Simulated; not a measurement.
Consider the ligand exchange at a Mg–S bond: `C[S][Mg][OH]` + HCl → `[OH][Mg][Cl]` + CH₃SH.

Gas-phase electronic energies from the program, PBE0-D4/def2-TZVP geometries. CBS: MP2 limit from def2 TZ/QZ plus the TZ coupled-cluster correction, frozen cores. This one scheme is used for every species. Functionals use def2-TZVPP. B3LYP here is the variant with VWN-RPA as its local correlation; programs differ in this. HSE06 is defined as in plane-wave codes. For Mg outer-core shells are correlated without core-valence functions, which leaves a few kJ/mol of doubt a bond. One conformer a species, not always the lowest.

`C[S][Mg][OH]`:

Cartesian coordinates in Å:
```
C -0.923 1.485 0.130
S 0.722 1.210 -0.618
Mg 1.071 -1.026 -0.323
O 1.281 -2.760 -0.109
H -1.144 2.547 0.025
H -1.703 0.923 -0.384
H -0.934 1.239 1.192
H 1.631 -3.618 0.086
```

HCl:

```xyz
2

Cl   -0.038    0.518    0.373
H     0.038   -0.518   -0.373
```

`[OH][Mg][Cl]`:

Cartesian coordinates in Å:
```
O -0.208 -0.370 1.109
Mg 0.115 0.129 -0.536
Cl 0.535 0.702 -2.594
H -0.443 -0.461 2.021
```

CH₃SH:

Cartesian coordinates in Å:
```
C 0.397 0.214 -0.195
S -1.374 -0.071 0.017
H 0.857 0.571 0.725
H 0.490 0.991 -0.954
H 0.906 -0.681 -0.550
H -1.277 -1.024 0.957
```

```json
{"level": "LDA (SPW92)", "ΔE (kJ/mol)": "-79.1", "difference from CCSD(T)/CBS": "7.1"}
{"level": "PBE-D4", "ΔE (kJ/mol)": "-79.9", "difference from CCSD(T)/CBS": "6.3"}
{"level": "revPBE-D4", "ΔE (kJ/mol)": "-80.2", "difference from CCSD(T)/CBS": "6.0"}
{"level": "r2SCAN-D4", "ΔE (kJ/mol)": "-89.5", "difference from CCSD(T)/CBS": "-3.3"}
{"level": "B97M-V", "ΔE (kJ/mol)": "-90.1", "difference from CCSD(T)/CBS": "-3.9"}
{"level": "PBE0-D4", "ΔE (kJ/mol)": "-84.9", "difference from CCSD(T)/CBS": "1.3"}
{"level": "B3LYP-D4", "ΔE (kJ/mol)": "-87.6", "difference from CCSD(T)/CBS": "-1.4"}
{"level": "r2SCANh-D4", "ΔE (kJ/mol)": "-90.2", "difference from CCSD(T)/CBS": "-4.0"}
{"level": "HSE06-D4", "ΔE (kJ/mol)": "-84.6", "difference from CCSD(T)/CBS": "1.6"}
{"level": "BHLYP-D4", "ΔE (kJ/mol)": "-93.1", "difference from CCSD(T)/CBS": "-6.9"}
{"level": "CAM-B3LYP-D4", "ΔE (kJ/mol)": "-91.0", "difference from CCSD(T)/CBS": "-4.8"}
{"level": "ωB97X-V", "ΔE (kJ/mol)": "-90.8", "difference from CCSD(T)/CBS": "-4.6"}
{"level": "ωB97M-V", "ΔE (kJ/mol)": "-89.1", "difference from CCSD(T)/CBS": "-2.9"}
{"level": "B2PLYP", "ΔE (kJ/mol)": "-89.1", "difference from CCSD(T)/CBS": "-2.9"}
{"level": "PBE-QIDH", "ΔE (kJ/mol)": "-88.3", "difference from CCSD(T)/CBS": "-2.1"}
{"level": "PBE", "ΔE (kJ/mol)": "-81.5", "difference from CCSD(T)/CBS": "4.7"}
{"level": "revPBE", "ΔE (kJ/mol)": "-82.9", "difference from CCSD(T)/CBS": "3.3"}
{"level": "BLYP", "ΔE (kJ/mol)": "-86.7", "difference from CCSD(T)/CBS": "-0.5"}
{"level": "r2SCAN", "ΔE (kJ/mol)": "-90.1", "difference from CCSD(T)/CBS": "-3.9"}
{"level": "PBE0", "ΔE (kJ/mol)": "-86.4", "difference from CCSD(T)/CBS": "-0.2"}
{"level": "B3LYP", "ΔE (kJ/mol)": "-90.2", "difference from CCSD(T)/CBS": "-4.0"}
{"level": "r2SCANh", "ΔE (kJ/mol)": "-90.8", "difference from CCSD(T)/CBS": "-4.6"}
{"level": "r2SCAN0", "ΔE (kJ/mol)": "-91.9", "difference from CCSD(T)/CBS": "-5.7"}
{"level": "HSE06", "ΔE (kJ/mol)": "-86.1", "difference from CCSD(T)/CBS": "0.1"}
{"level": "BHLYP", "ΔE (kJ/mol)": "-95.7", "difference from CCSD(T)/CBS": "-9.5"}
{"level": "LC-ωPBE", "ΔE (kJ/mol)": "-90.8", "difference from CCSD(T)/CBS": "-4.6"}
{"level": "RPA@PBE/def2-TZVPP", "ΔE (kJ/mol)": "-82.0", "difference from CCSD(T)/CBS": "4.2"}
{"level": "HF/def2-SVP", "ΔE (kJ/mol)": "-108.0", "difference from CCSD(T)/CBS": "-21.8"}
{"level": "MP2/def2-SVP", "ΔE (kJ/mol)": "-93.3", "difference from CCSD(T)/CBS": "-7.1"}
{"level": "CCSD(T)/def2-SVP", "ΔE (kJ/mol)": "-92.6", "difference from CCSD(T)/CBS": "-6.4"}
{"level": "HF/def2-TZVPP", "ΔE (kJ/mol)": "-103.6", "difference from CCSD(T)/CBS": "-17.4"}
{"level": "MP2/def2-TZVPP", "ΔE (kJ/mol)": "-85.6", "difference from CCSD(T)/CBS": "0.6"}
{"level": "SCS-MP2/def2-TZVPP", "ΔE (kJ/mol)": "-87.9", "difference from CCSD(T)/CBS": "-1.7"}
{"level": "CCSD/def2-TZVPP", "ΔE (kJ/mol)": "-88.1", "difference from CCSD(T)/CBS": "-1.9"}
{"level": "CCSD(T)/def2-TZVPP", "ΔE (kJ/mol)": "-85.0", "difference from CCSD(T)/CBS": "1.2"}
{"level": "MP2/def2-QZVPP", "ΔE (kJ/mol)": "-86.7", "difference from CCSD(T)/CBS": "-0.5"}
{"level": "SCS-MP2/def2-QZVPP", "ΔE (kJ/mol)": "-89.1", "difference from CCSD(T)/CBS": "-2.9"}
{"level": "HF/CBS(def2)", "ΔE (kJ/mol)": "-105.1", "difference from CCSD(T)/CBS": "-18.9"}
{"level": "MP2/CBS(def2)", "ΔE (kJ/mol)": "-86.8", "difference from CCSD(T)/CBS": "-0.6"}
{"level": "CCSD/CBS(def2)", "ΔE (kJ/mol)": "-89.3", "difference from CCSD(T)/CBS": "-3.1"}
{"level": "CCSD(T)/CBS", "ΔE (kJ/mol)": "-86.2", "difference from CCSD(T)/CBS": "0"}
```

Largest T1 diagnostic among the species: 0.010.

From BLYP to BHLYP (50 % exact exchange), in def2-TZVPP and without D4, ΔE moves by −9.0 kJ/mol. At CCSD(T), def2-SVP lies −6.4 kJ/mol from the extrapolated value and def2-TZVPP +1.2 kJ/mol.

CCSD(T)/CBS has its own doubt, a few kJ/mol and more with outer-core shells, so smaller differences from it don't rank the levels.

Wall-clock times of runs on species here (2 to 8 atoms): CCSD(T)/def2-SVP single point (4 runs), 0.1 to 3.9 s each on 2 to 4 threads; BHLYP-D4/def2-TZVPP single point (4 runs), 0.25 to 3.1 s each on 2 to 4 threads; B3LYP-D4/def2-TZVPP single point (4 runs), 0.25 to 4.2 s each on 2 to 4 threads; B97M-V/def2-TZVPP single point (4 runs), 0.7 to 11 s each on 2 to 4 threads; HSE06-D4/def2-TZVPP single point, 3.2 s on 2 threads; MP2/def2-QZVPP single point, 16 s on 2 threads. They ran on Arm Neoverse V1 or Intel Xeon 6975P-C (where recorded). Some hosts were shared with other jobs. The program was a development build.
